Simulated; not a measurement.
Results of a calculation; reference values are marked as such.
Bh2+, 105 electrons, occupied as [Rn] 5f13.5 6d4 7s1.5 (fractional occupations, a model configuration). Code: a radial shooting solver on a logarithmic mesh with Libxc functionals. Model: scalar-relativistic Kohn-Sham, PBE, spin-unpolarised, spherical densities, finite nucleus; Fermi nuclear charge, rms radius 5.97 fm (estimated from 0.836 A^(1/3) + 0.57 fm).

X-ray form factor f0, the Fourier transform of the density (f0(0) = 105):

sin(theta)/lambda (1/angstrom),f0 (electrons)
0.05,103.869
0.1,100.781
0.15,96.443
0.2,91.562
0.25,86.613
0.3,81.829
0.4,73.078
0.5,65.535
0.6,59.165
0.8,49.325
1,42.234
1.25,35.759
1.5,30.765
2,22.922

Time and hardware: the run behind this took 0.14 s of wall time on one thread (processor not recorded).
